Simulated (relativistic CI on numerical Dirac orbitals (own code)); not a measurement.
# Forbidden transitions in Mt⁹⁵⁺

Calculated at this level of theory: Dirac-Coulomb-Breit CI, orbitals from a KLI potential per configuration, a model potential for QED, unscaled Slater integrals (own radial code, finite nucleus).

Configurations in the expansion (outside the closed core [Ne]): 3s²3p², 3s²3p3d, 3s3p³, 3s²3d², 3p⁴, 3s3p²3d, 3p²3d², 3s3p3d², 3p³3d, 3s²3d4s, 3s²3p4s, 3s²3d4p, 3s²3p4p, 3s3p3d4s, 3p³4s, 3s²3p4d. Levels of other configurations are missing.

| λ vac (nm) | Lower | Upper | Type | A (s⁻¹) | gf | Branching (%) |
| --- | --- | --- | --- | --- | --- | --- |
| 0.32418 | 3s3p²3d ³D2 [13] | 3p²3d² ³P0 [119] | E2 | 1.78e+11 | 2.80e-04 | 2.6 |
| 0.32535 | 3s3p²3d ³D1 [8] | 3p²3d² ³P1 [106] | E2 | 7.89e+10 | 3.76e-04 | 2.6 |
| 0.32661 | 3s²3p3d ³F°2 [6] | 3s3p3d² ³P°0 [92] | E2 | 1.10e+11 | 1.76e-04 | 2.0 |
| 0.32703 | 3s3p²3d ³D2 [9] | 3p²3d² ¹G4 [105] | E2 | 7.98e+10 | 1.15e-03 | 2.7 |
| 0.32726 | 3s3p²3d ³D3 [12] | 3p²3d² ³F4 [117] | E2 | 1.11e+11 | 1.60e-03 | 2.2 |
| 0.32793 | 3s3p²3d ³D2 [13] | 3p²3d² ³P2 [118] | E2 | 1.36e+11 | 1.10e-03 | 2.4 |
| 0.32805 | 3s²3p² ³P0 [1] | 3s3p²3d ³D2 [13] | E2 | 1.07e+11 | 8.66e-04 | 4.0 |
| 0.32898 | 3s²3p3d ³F°3 [11] | 3s3p3d² ³G°4 [111] | E2 | 1.63e+11 | 2.38e-03 | 2.9 |
| 0.37435 | 3s3p²3d ³D2 [9] | 3p²3d² ³P0 [79] | E2 | 8.76e+10 | 1.84e-04 | 12.9 |
| 0.37799 | 3s3p²3d ³D1 [8] | 3p²3d² ³F2 [78] | E2 | 2.61e+10 | 2.80e-04 | 3.9 |
| 0.37955 | 3s3p²3d ³D2 [9] | 3p²3d² ³F2 [78] | E2 | 5.71e+10 | 6.16e-04 | 8.6 |
| 0.38039 | 3s²3p² ³P0 [1] | 3s3p²3d ³D2 [9] | E2 | 2.98e+10 | 3.23e-04 | 17.2 |
| 0.38150 | 3s²3p3d ³F°2 [6] | 3s3p3d² ³G°3 [50] | E2 | 4.10e+10 | 6.26e-04 | 7.3 |
| 0.38330 | 3s²3p² ¹D2 [3] | 3s3p²3d ³G4 [30] | E2 | 2.42e+10 | 4.79e-04 | 7.5 |
| 0.47348 | 3s²3p² ³P1 [2] | 3s²3p² ¹S0 [15] | M1 | 1.38e+11 | 4.65e-04 | 46.1 |
| 0.47580 | 3s²3p² ¹D2 [3] | 3s²3p² ¹S0 [15] | E2 | 2.86e+10 | 9.72e-05 | 9.5 |
| 0.47962 | 3s²3p² ³P1 [2] | 3s²3p² ³P2 [14] | E2 | 8.21e+09 | 1.42e-04 | 2.2 |
| 0.47962 | 3s²3p² ³P1 [2] | 3s²3p² ³P2 [14] | M1 | 6.72e+10 | 1.16e-03 | 17.7 |
| 0.48201 | 3s²3p² ¹D2 [3] | 3s²3p² ³P2 [14] | E2 | 1.90e+10 | 3.32e-04 | 5.0 |
| 0.48201 | 3s²3p² ¹D2 [3] | 3s²3p² ³P2 [14] | M1 | 6.72e+10 | 1.17e-03 | 17.7 |
| 0.48282 | 3s²3p² ³P0 [1] | 3s²3p² ¹D2 [3] | E2 | 1.08e+10 | 1.89e-04 | 100.0 |
| 0.48319 | 3s²3p3d ³P°2 [10] | 3s²3p3d ¹D°2 [44] | M1 | 5.22e+10 | 9.14e-04 | 2.4 |
| 0.48523 | 3s²3p² ³P0 [1] | 3s²3p² ³P1 [2] | M1 | 8.83e+10 | 9.35e-04 | 100.0 |
| 0.48667 | 3s²3p3d ³P°2 [10] | 3s²3p3d ³F°4 [43] | E2 | 8.17e+09 | 2.61e-04 | 5.5 |
| 0.48750 | 3s3p²3d ³D2 [9] | 3s3p²3d ³G4 [30] | E2 | 1.13e+10 | 3.64e-04 | 3.5 |
| 0.48760 | 3s²3p3d ³F°3 [11] | 3s²3p3d ³F°4 [43] | M1 | 6.71e+10 | 2.15e-03 | 45.2 |
| 0.49112 | 3s3p²3d ³D3 [12] | 3s3p²3d ³G5 [60] | E2 | 1.02e+10 | 4.07e-04 | 16.0 |
| 0.49243 | 3s3p²3d ³D1 [8] | 3s3p²3d ⁵D1 [28] | M1 | 6.81e+10 | 7.43e-04 | 2.2 |
| 0.49305 | 3s3p²3d ³D1 [8] | 3s3p²3d ⁵D0 [27] | M1 | 7.28e+10 | 2.65e-04 | 10.3 |
| 0.49845 | 3s3p²3d ³D3 [12] | 3s3p²3d ⁵D4 [55] | M1 | 7.03e+10 | 2.36e-03 | 10.8 |

Terms are leading LS components. Brackets give the number of a level in order of energy, since labels repeat. The list gives strong lines, with weight on those to low levels, among the lowest 200 of 434 levels, so that lines to higher ones, which can be the strongest, are missing. Levels whose partners in the same complex of configurations lie outside the list can be far off, and so can their lines. Rates are taken at the computed energies, electric ones in the length gauge.

At this charge energies of transitions that change n are usually good to better than 1 %, and those within a shell (Δn = 0) to a few per cent.

LS names give the leading component of a level, which can be under half, so a name can repeat, a term be missing and a line seem to break the LS rules.

Cost: the calculation behind this took 0.84 s on one thread (processor not recorded).
